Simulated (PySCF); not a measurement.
bifluoride (F2H), SMILES F.[F-] (of its parts, which are bonded in the computed structure), charge -1, multiplicity 1.

Coordinates come from a PBE-D3(BJ)/def2-TZVPD optimisation.

Computed with SMD-B3LYP/def2-SVPD (PySCF).

Solvation free energies are E(SMD) − E(gas) at the gas-phase geometry, for 1 M in both phases.

Computed solvation free energies in water, dimethylsulfoxide, acetone:
```json
[
 {"solvent": "water", "ΔG(solv) (kcal/mol)": "-67.3", "its non-electrostatic (CDS) part": "2.7"},
 {"solvent": "dimethylsulfoxide", "ΔG(solv) (kcal/mol)": "-67.9", "its non-electrostatic (CDS) part": "1.5"},
 {"solvent": "acetone", "ΔG(solv) (kcal/mol)": "-66.7", "its non-electrostatic (CDS) part": "0.8"}
]
```
